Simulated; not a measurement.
Total energies of `C=[N][GeH]([F])[Cl]`.

```xyz
8

C    -0.259   -0.243    1.521
N    -0.671   -0.644    0.400
Ge   -0.025    0.074   -1.160
F     0.777   -1.215   -1.979
Cl    1.470    1.571   -0.804
H    -0.668   -0.699    2.429
H     0.494    0.543    1.670
H    -1.117    0.613   -2.078
```

Charge 0, multiplicity 1. Correlated methods include outer-core shells of Ge, which these sets cover unevenly. Scalar relativity is left out up to krypton. The geometry is a stationary point of PBE0-D4/def2-TZVP. It is one conformer, not always the lowest. Basis def2-TZVPP.

RPA on PBE orbitals: Hartree–Fock energy of these orbitals -2728.46207 Eh, correlation -1.62910 Eh (frozen core).

| functional | energy without D4 (Eh) | D4 term (kJ/mol) |
| --- | --- | --- |
| PBE | -2731.15835 | -19.0 |
| BHLYP | -2731.76046 | -24.8 |

(1) Give the same for LDA (SPW92), revPBE, BLYP, r2SCAN, B97M-V, PBE0, B3LYP, r2SCANh, r2SCAN0, HSE06 (plane-wave form), CAM-B3LYP, LC-ωPBE, ωB97X-V, ωB97M-V, B2PLYP, PBE-QIDH. (Estimate.)

B3LYP takes the VWN-RPA correlation (the form of Gaussian; ORCA's B3LYP/G). HSE06 is the plane-wave form, built on full-range PBE exchange. The double hybrids freeze the cores in their second-order part.

Answers

(1) Computed: 
```json
{"functional": "LDA (SPW92)", "energy without D4 (Eh)": "-2725.78090", "D4 term (kJ/mol)": "–"}
{"functional": "revPBE", "energy without D4 (Eh)": "-2731.56335", "D4 term (kJ/mol)": "-53.6"}
{"functional": "BLYP", "energy without D4 (Eh)": "-2731.88781", "D4 term (kJ/mol)": "-41.3"}
{"functional": "r2SCAN", "energy without D4 (Eh)": "-2731.74058", "D4 term (kJ/mol)": "-4.5"}
{"functional": "B97M-V", "energy without D4 (Eh)": "-2731.32369", "D4 term (kJ/mol)": "–"}
{"functional": "PBE0", "energy without D4 (Eh)": "-2731.25182", "D4 term (kJ/mol)": "-16.1"}
{"functional": "B3LYP", "energy without D4 (Eh)": "-2731.93456", "D4 term (kJ/mol)": "-30.8"}
{"functional": "r2SCANh", "energy without D4 (Eh)": "-2731.71961", "D4 term (kJ/mol)": "-4.8"}
{"functional": "r2SCAN0", "energy without D4 (Eh)": "-2731.68992", "D4 term (kJ/mol)": "-5.4"}
{"functional": "HSE06 (plane-wave form)", "energy without D4 (Eh)": "-2731.23599", "D4 term (kJ/mol)": "-15.1"}
{"functional": "CAM-B3LYP", "energy without D4 (Eh)": "-2731.94069", "D4 term (kJ/mol)": "-16.5"}
{"functional": "LC-ωPBE", "energy without D4 (Eh)": "-2731.35386", "D4 term (kJ/mol)": "–"}
{"functional": "ωB97X-V", "energy without D4 (Eh)": "-2731.55241", "D4 term (kJ/mol)": "–"}
{"functional": "ωB97M-V", "energy without D4 (Eh)": "-2731.67709", "D4 term (kJ/mol)": "–"}
{"functional": "B2PLYP", "energy without D4 (Eh)": "-2731.24993", "D4 term (kJ/mol)": "–"}
{"functional": "PBE-QIDH", "energy without D4 (Eh)": "-2730.81831", "D4 term (kJ/mol)": "–"}
```

LC-ωPBE has ω = 0.4 bohr⁻¹.

Wall-clock times of runs on this molecule (8 atoms): LC-wPBE/def2-TZVPP single point, 1.6 s; PBE0-D4/def2-TZVPP single point, 1.8 s; B97M-V/def2-TZVPP single point, 3.1 s; wB97M-V/def2-TZVPP single point, 5.5 s; PBE0-D4/def2-TZVP relaxation, 28 s; PBE0-D4/def2-TZVP vibrational analysis, 76 s. They ran on 4 threads of Intel Xeon 6975P-C. The hosts were shared, and the program was a development build.
